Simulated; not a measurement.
Input (B3LYP-D3(BJ)/def2-TZVP):

Input:
```yaml
crystal:
  periodic: [false, false, false]
  atoms:
    - {symbol: Zr, position_ang: [0.04042727, 0.34459877, 0.04193233]}
    - {symbol: O, position_ang: [0.89408185, -0.55656114, -0.89209804]}
    - {symbol: O, position_ang: [-1.12359088, -1.17123761, 0.70489332]}
basis:
  gaussian:
    orbitals: def2-TZVP
hamiltonian:
  xc: b3lyp
  dispersion: d3bj
total_charge: 1
magnetization: {spin_polarized: true, initial_magnetization: 1}
relax: {f_tol: 0.002, max_steps: 150}
```

Output:

```
Functional definition: B3LYP
integrals: 0.03 GiB planned
657 factors; their error is unknown
mean field: 0.34 GiB planned
mean field evaluation 1: about -5335.8859 eV, gradient 9.7e1 eV
mean field evaluation 2: about -4917.3411 eV, gradient 2.7e2 eV
mean field evaluation 4: about -5298.9599 eV, gradient 1.2e2 eV
mean field evaluation 8: about -5367.7807 eV, gradient 6.0e-1 eV
mean field evaluation 16: about -5367.8090 eV, gradient 2.5e-3 eV
mean field evaluation 32: about -5367.7972 eV, gradient 1.8e0 eV
mean field -5367.80897447 eV, -197.2633413802 hartree, gradient 1.2e-5 eV, S^2 0.760305; 3 other end points of the search recorded, 0 dependent functions left out
the calculation of the forces begins
reference -5367.80920767 eV, -197.2633499499 hartree; 14, 13 occupied and 88, 89 virtual orbitals, 657 factors
relax step   1: F+E_penalty+E_count = -5367.89303404 eV  Δ(F+E_penalty+E_count) = +0.000e0 eV  max|allowed force component| = 7.058e0 eV/Å  Δτ_max = 0.0000 Å  (86 SCF iters, accepted)
these checks for a lower state are left out or cut short: starts, cluster_reference, orbital_swaps, neighbouring_geometries, increment
integrals: 0.03 GiB planned
657 factors; their error is unknown
mean field: 0.34 GiB planned
mean field -5368.64705637 eV, -197.2941403218 hartree, gradient 2.1e-5 eV, S^2 0.764141; 0 other end points of the search recorded, 0 dependent functions left out
the calculation of the forces begins
reference -5368.64729531 eV, -197.2941491029 hartree; 14, 13 occupied and 88, 89 virtual orbitals, 657 factors
relax step   2: F+E_penalty+E_count = -5368.73065698 eV  Δ(F+E_penalty+E_count) = -8.376e-1 eV  max|allowed force component| = 1.805e0 eV/Å  Δτ_max = 0.0919 Å  (57 SCF iters, accepted)
these checks for a lower state are left out or cut short: starts, cluster_reference, orbital_swaps, neighbouring_geometries, increment
integrals: 0.03 GiB planned
657 factors; their error is unknown
mean field: 0.34 GiB planned
mean field -5368.72310540 eV, -197.2969350721 hartree, gradient 1.8e-5 eV, S^2 0.770883; 0 other end points of the search recorded, 0 dependent functions left out
the calculation of the forces begins
reference -5368.72334572 eV, -197.2969439037 hartree; 14, 13 occupied and 88, 89 virtual orbitals, 657 factors
relax step   3: F+E_penalty+E_count = -5368.80653761 eV  Δ(F+E_penalty+E_count) = -7.588e-2 eV  max|allowed force component| = 4.981e-1 eV/Å  Δτ_max = 0.0337 Å  (60 SCF iters, accepted)
these checks for a lower state are left out or cut short: starts, cluster_reference, orbital_swaps, neighbouring_geometries, increment
integrals: 0.03 GiB planned
657 factors; their error is unknown
mean field: 0.34 GiB planned
mean field evaluation 64: about -5368.7367 eV, gradient 1.5e-5 eV
mean field -5368.73673759 eV, -197.2974360459 hartree, gradient 2.0e-5 eV, S^2 0.775464; 0 other end points of the search recorded, 0 dependent functions left out
the calculation of the forces begins
reference -5368.73697796 eV, -197.2974448795 hartree; 14, 13 occupied and 88, 89 virtual orbitals, 657 factors
relax step   4: F+E_penalty+E_count = -5368.82039724 eV  Δ(F+E_penalty+E_count) = -1.386e-2 eV  max|allowed force component| = 2.013e-1 eV/Å  Δτ_max = 0.0259 Å  (55 SCF iters, accepted)
these checks for a lower state are left out or cut short: starts, cluster_reference, orbital_swaps, neighbouring_geometries, increment
integrals: 0.03 GiB planned
657 factors; their error is unknown
mean field: 0.34 GiB planned
mean field -5368.74254011 eV, -197.2976492848 hartree, gradient 2.4e-5 eV, S^2 0.780402; 0 other end points of the search recorded, 0 dependent functions left out
the calculation of the forces begins
reference -5368.74278000 eV, -197.2976581006 hartree; 14, 13 occupied and 88, 89 virtual orbitals, 657 factors
relax step   5: F+E_penalty+E_count = -5368.82650639 eV  Δ(F+E_penalty+E_count) = -6.109e-3 eV  max|allowed force component| = 8.092e-2 eV/Å  Δτ_max = 0.0345 Å  (52 SCF iters, accepted)
these checks for a lower state are left out or cut short: starts, cluster_reference, orbital_swaps, neighbouring_geometries, increment
integrals: 0.03 GiB planned
657 factors; their error is unknown
mean field: 0.34 GiB planned
mean field -5368.74318951 eV, -197.2976731496 hartree, gradient 9.8e-6 eV, S^2 0.782579; 0 other end points of the search recorded, 0 dependent functions left out
the calculation of the forces begins
reference -5368.74342931 eV, -197.2976819623 hartree; 14, 13 occupied and 88, 89 virtual orbitals, 657 factors
relax step   6: F+E_penalty+E_count = -5368.82723335 eV  Δ(F+E_penalty+E_count) = -7.270e-4 eV  max|allowed force component| = 3.516e-2 eV/Å  Δτ_max = 0.0101 Å  (52 SCF iters, accepted)
these checks for a lower state are left out or cut short: starts, cluster_reference, orbital_swaps, neighbouring_geometries, increment
integrals: 0.03 GiB planned
657 factors; their error is unknown
mean field: 0.34 GiB planned
mean field -5368.74274773 eV, -197.2976569147 hartree, gradient 1.9e-5 eV, S^2 0.786576; 0 other end points of the search recorded, 0 dependent functions left out
the calculation of the forces begins
reference -5368.74298748 eV, -197.2976657252 hartree; 14, 13 occupied and 88, 89 virtual orbitals, 657 factors
relax step   7: F+E_penalty+E_count = -5368.82677907 eV  Δ(F+E_penalty+E_count) = +4.543e-4 eV  max|allowed force component| = 8.790e-2 eV/Å  Δτ_max = 0.0122 Å  (54 SCF iters, rejected (line search))
these checks for a lower state are left out or cut short: starts, cluster_reference, orbital_swaps, neighbouring_geometries, increment
integrals: 0.03 GiB planned
657 factors; their error is unknown
mean field: 0.34 GiB planned
mean field evaluation 96: about -5368.7433 eV, gradient 1.0e-4 eV
mean field -5368.74333904 eV, -197.2976786447 hartree, gradient 2.0e-5 eV, S^2 0.784957; 0 other end points of the search recorded, 0 dependent functions left out
the calculation of the forces begins
reference -5368.74357882 eV, -197.2976874567 hartree; 14, 13 occupied and 88, 89 virtual orbitals, 657 factors
relax step   8: F+E_penalty+E_count = -5368.82740687 eV  Δ(F+E_penalty+E_count) = -1.735e-4 eV  max|allowed force component| = 1.899e-2 eV/Å  Δτ_max = 0.0060 Å  (52 SCF iters, accepted)
these checks for a lower state are left out or cut short: starts, cluster_reference, orbital_swaps, neighbouring_geometries, increment
integrals: 0.03 GiB planned
657 factors; their error is unknown
mean field: 0.34 GiB planned
mean field -5368.74334941 eV, -197.2976790259 hartree, gradient 2.0e-5 eV, S^2 0.784552; 0 other end points of the search recorded, 0 dependent functions left out
the calculation of the forces begins
reference -5368.74358914 eV, -197.2976878359 hartree; 14, 13 occupied and 88, 89 virtual orbitals, 657 factors
relax step   9: F+E_penalty+E_count = -5368.82742954 eV  Δ(F+E_penalty+E_count) = -2.267e-5 eV  max|allowed force component| = 3.702e-3 eV/Å  Δτ_max = 0.0017 Å  (52 SCF iters, accepted)
these checks for a lower state are left out or cut short: starts, cluster_reference, orbital_swaps, neighbouring_geometries, increment
integrals: 0.03 GiB planned
657 factors; their error is unknown
mean field: 0.34 GiB planned
mean field -5368.74335124 eV, -197.2976790932 hartree, gradient 3.2e-5 eV, S^2 0.784571; 0 other end points of the search recorded, 0 dependent functions left out
the calculation of the forces begins
reference -5368.74359098 eV, -197.2976879034 hartree; 14, 13 occupied and 88, 89 virtual orbitals, 657 factors
relax step  10: F+E_penalty+E_count = -5368.82742982 eV  Δ(F+E_penalty+E_count) = -2.791e-7 eV  max|allowed force component| = 3.111e-4 eV/Å  Δτ_max = 0.0002 Å  (38 SCF iters, accepted)
integrals: 0.03 GiB planned
657 factors; their error is unknown
mean field: 0.34 GiB planned
mean field evaluation 128: about -5368.7433 eV, gradient 3.5e-2 eV
mean field -5368.74335124 eV, -197.2976790932 hartree, gradient 3.2e-5 eV, S^2 0.784571; 5 other end points of the search recorded, 0 dependent functions left out
the calculation of the forces begins
reference -5368.74359098 eV, -197.2976879034 hartree; 14, 13 occupied and 88, 89 virtual orbitals, 657 factors
Total energy: -5368.82766956 eV, -197.3007777343 hartree
Atom 0 at    -0.066764     0.320041     0.128576 Å, force     0.000247    -0.000262    -0.000271 eV/Å
Atom 1 at     0.956086    -0.596138    -0.954183 Å, force    -0.000303     0.000228     0.000311 eV/Å
Atom 2 at    -1.078404    -1.107103     0.680335 Å, force     0.000056     0.000034    -0.000041 eV/Å
Dipole moment:    -0.081670     1.360754     0.372933 e Å
```

The spin state was set by rule; other spins were not relaxed.
